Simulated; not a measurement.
Reactions of CH3AlOS (`[OH][AlH][CH]=S`).

Program: an electronic-structure code. Geometries: PBE0-D4/def2-TZVP. ΔE: electronic, gas phase. CBS: MP2 limit from def2 TZ/QZ plus the TZ coupled-cluster correction, frozen cores. This one scheme is used for every species. Double bonds are as drawn, so ΔE can hold a change between cis and trans. def2 core potentials past Kr. For I, Se outer-core shells are correlated without core-valence functions, which leaves a few kJ/mol of doubt a bond. Scalar relativity is left out up to krypton. Each species was taken in one conformer, which may not be the lowest. Close contacts that the SMILES don't draw, and that count in the energies: Se···Al 2.72 Å in `[OH][AlH][CH2][SeH]`.

Problem. Order these by ΔE at CCSD(T)/CBS, lowest first. (An estimate is asked.)
A. `[OH][AlH][CH]=S` + `OCF` → `[OH][AlH][O]CF` + `C=S`
B. `[OH][AlH][CH]=S` + `B/C=C(\C)O` → `[BH2][AlH][OH]` + `C/C(O)=C\C=S`
C. `[OH][AlH][CH]=S` + `C=CCN[SiH3]` → `[OH][AlH][CH2]N[SiH3]` + `C=CC=S`
D. `[OH][AlH][CH]=S` + `[SiH3]C[SeH]` → `[OH][AlH][CH2][SeH]` + `[SiH3]C=S`
E. `[OH][AlH][CH]=S` + `C[SeH]` → `C[Se][AlH][OH]` + `C=S`
F. `[OH][AlH][CH]=S` + `C[SiH]([SiH3])I` → `[OH][AlH][I]` + `C[SiH]([SiH3])C=S`

Solution. A (-132.5 kJ/mol), E (-108.6 kJ/mol), F (-58.3 kJ/mol), C (-11.7 kJ/mol), D (-2.9 kJ/mol), B (+76.7 kJ/mol).

Largest T1 diagnostic: 0.017, for `C/C(O)=C\C=S`.

Wall times of runs on species here (4 to 14 atoms): PBE0-D4/def2-TZVP relaxation (18 runs), 3.9 to 68 s each; PBE0-D4/def2-TZVP vibrational analysis (13 runs), 12 s to 4.2 min each. They ran on 2 to 4 threads of various AMD EPYC, Arm Neoverse and Intel Xeon processors (where recorded). Some hosts were shared, and the program was a development build.
